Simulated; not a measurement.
Values are calculated unless marked as measured or tabulated.
Species: Po2+. Configuration: [Hg] 6p1.75 7s0.25 (fractional occupations, a model configuration). Level of theory: Dirac Kohn-Sham, LDA (Slater exchange, Perdew-Wang correlation), spin-unpolarised, spherical densities, finite nucleus; open shells fill j = l - 1/2 first; Fermi nuclear charge, rms radius 5.5628 fm (a radial shooting solver on a logarithmic mesh with Libxc functionals).

Unscreened Slater integrals over Kohn-Sham orbitals (cm^-1). Large and small components are both included. Empty in this configuration: 6p3/2.

integral          value
F0(7s1/2,7s1/2)   43372
F0(7s1/2,6p1/2)   52569
G1(7s1/2,6p1/2)  5202.3
F0(7s1/2,6s1/2)   53711
G0(7s1/2,6s1/2)  2949.3
F0(7s1/2,5d5/2)   56511
G2(7s1/2,5d5/2)  2970.9
F0(7s1/2,6p3/2)   51659
G1(7s1/2,6p3/2)  7421.1
F0(6p1/2,6p1/2)   86227
F0(6p1/2,6s1/2)   92230
G1(6p1/2,6s1/2)   62153
F0(6p1/2,5d5/2)  104390
G3(6p1/2,5d5/2)   14024
F0(6p1/2,6p3/2)   81458
G2(6p1/2,6p3/2)   43053
F0(6s1/2,6s1/2)  100150
F0(6s1/2,5d5/2)  117860
G2(6s1/2,5d5/2)   24839
F0(6s1/2,6p3/2)   86170
G1(6s1/2,6p3/2)   51330
F0(5d5/2,5d5/2)  166660
F2(5d5/2,5d5/2)   87449
F4(5d5/2,5d5/2)   58652
F0(5d5/2,6p3/2)   95253
F2(5d5/2,6p3/2)   30219
G1(5d5/2,6p3/2)   10714
G3(5d5/2,6p3/2)  9480.2
F0(6p3/2,6p3/2)   77608
F2(6p3/2,6p3/2)   42466

Time and hardware: the calculation behind this took 0.24 s (wall time) on one thread (processor not recorded).
